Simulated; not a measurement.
Results of a calculation; reference values are marked as such.
All-electron atom: the selenium ion Se4+ in [Ar] 3d10 4s2.

Code: a radial shooting solver on a logarithmic mesh with Libxc functionals. Model: scalar-relativistic Kohn-Sham, BLYP, spin-polarised, spherical densities, finite nucleus; Fermi nuclear charge, rms radius 4.14 fm.

Energy parts (hartree):
total: -2426.54918
kinetic: 2476.33955
electron-nucleus: -5792.66870
Hartree: 976.61565
exchange-correlation: -86.83568

Orbitals (lengths in bohr, moments of r in powers of bohr; <r^-3> diverges for s and p1/2):
| orbital | occ. | eigenvalue (hartree) | <r^2> | <r^-3> | <r^4> |
|---|---|---|---|---|---|
| 1s | 2 | -461.6013 | 0.002616 | - | 0.00001763 |
| 2s | 2 | -60.98105 | 0.04527 | - | 0.003545 |
| 2p | 6 | -53.88156 | 0.03584 | 1228 | 0.002578 |
| 3s | 2 | -9.72234 | 0.3788 | - | 0.2288 |
| 3p | 6 | -7.50090 | 0.4062 | 174.8 | 0.2809 |
| 3d | 10 | -3.82835 | 0.4837 | 20.19 | 0.5087 |
| 4s | 2 | -2.27341 | 2.856 | - | 12.18 |

The highest occupied level is 4s at -61.863 eV. The electron density at the nucleus is 4.032e+04 e/bohr^3 (large components only). For comparison, the ionisation energy in NIST's Atomic Spectra Database is 68.3 eV (semi-empirical). In exact Kohn-Sham theory the highest level is minus the ionisation energy, but local and semilocal functionals leave it too shallow, through self-interaction and a potential that decays too fast; potentials with the right tail come closer. Summed over all electrons, <r^2> = 14.05 bohr^2, which gives a Langevin (diamagnetic) susceptibility term of -11.1 x 10^-6 cm^3/mol.

Run on one thread of a shared host, so times are rough (Arm Neoverse N1): 0.23 s of CPU time, 0.23 s wall, 17 iterations on 2189 mesh points.
